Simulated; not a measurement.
The numbers below are computed, except where a source is named.
Species: Ra II. Configuration: [Rn] 7s1. Level of theory: Dirac Kohn-Sham, PBEsol, spin-unpolarised, spherical densities, point nucleus (a radial shooting solver on a logarithmic mesh with Libxc functionals).

Normalised radial functions P(r) = r R(r) (large component), r in bohr:

```
   r/bohr * 6p3/2, o 7s1/2 (the largest magnitude, 0.795, reaches the edge; | marks zero, & curves that meet)
 0.003305                             *o
 0.004552                             *o
 0.006268                             |&
 0.008632                             |&
  0.01189                             |o*
  0.01637                             o  *
  0.02254                            o|   *
  0.03105                           o |    *
  0.04275                           o |   *
  0.05888                            o|*
  0.08108                          *  |o
   0.1117                       *     |  o
   0.1538                         *   | o
   0.2118                          o  |   *
   0.2916                         o   |        *
   0.4016                             |o *
   0.5531                   *         |     o
   0.7616                *            |  o
    1.049                      o      |  *
    1.444                    o        |                    *
    1.989                             o                          *
    2.739                             |            o     *
    3.772                             |       *          o
    5.195                             | *            o
    7.154                             *      o
    9.853                             * o
    13.57                             &
```

6p3/2: eigenvalue -20.715 eV, 4 radial nodes at r = 0.0658, 0.186, 0.431, 1.01 bohr, <r> = 2.16 bohr, 90 % of the charge inside 3.13 bohr. 7s1/2: eigenvalue -7.705 eV, 6 radial nodes at r = 0.0166, 0.0678, 0.174, 0.385, 0.836, 1.99 bohr, <r> = 4.28 bohr, 90 % of the charge inside 6.15 bohr.

Timing: the run behind this took 0.3 s on one thread of Arm Neoverse N1. The host was shared with other jobs, which can slow a run.
